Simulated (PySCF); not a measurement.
Zero-point energy (kcal/mol) of eight boron compounds: PBE-D3(BJ) beside PBE0-D3(BJ), computed with PySCF for isolated molecules in the bases named; differences from unrounded values. The eight are the first of their class met in an unordered collection, after screening for sound electronic states; none was chosen by its value. Each level has its own optimised geometry.

| molecule | basis | PBE0-D3(BJ) | PBE-D3(BJ) | difference |
|---|---|---|---|---|
| C3H5BF2, SMILES C=C(F)B(C)F | def2-SVP | 49.08 | 47.44 | -1.64 |
| C3H5BN2, SMILES C1=CN=CB1N | def2-SVP | 53.75 | 51.76 | -1.98 |
| C3H3BO2, SMILES C#CB(O)C=O | def2-SVP | 36.07 | 34.61 | -1.46 |
| C2H4BFO2, SMILES [C@@H]1(B(OC1)F)O | def2-SVP | 44.87 | 43.10 | -1.76 |
| C4H8BN, SMILES C1B(N)CC=C1 | def2-SVP | 74.70 | 72.18 | -2.52 |
| C3H7BN2, SMILES C=C=CB(N)N | def2-SVP | 65.66 | 63.40 | -2.26 |
| C5H6BF, SMILES B(F)(C(C#C)=C)C | def2-SVP | 60.04 | 58.02 | -2.03 |
| C3H4BFO2, SMILES C1OCOB(F)C=1 | def2-SVP | 49.66 | 47.73 | -1.93 |

PBE-D3(BJ) lies below PBE0-D3(BJ) in 8 and above it in 0 of the eight; the mean signed difference is -1.95 and the largest -2.52 kcal/mol.
